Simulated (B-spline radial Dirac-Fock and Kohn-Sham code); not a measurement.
Calculated with a radial atomic solver, using Dirac-Fock ΔSCF + Breit + QED. Free neutral atoms.

Problem. Order these X-ray lines by photon energy, lowest first.
A. Fr Mα2
B. Dy Mγ
C. Yb Mγ
D. Ac Mα2
E. Th Mζ2
F. Pd Lℓ

Solution. B (1517.1 eV), C (1763.8 eV), E (2315.5 eV), F (2501.4 eV), A (2738.1 eV), D (2904.5 eV).
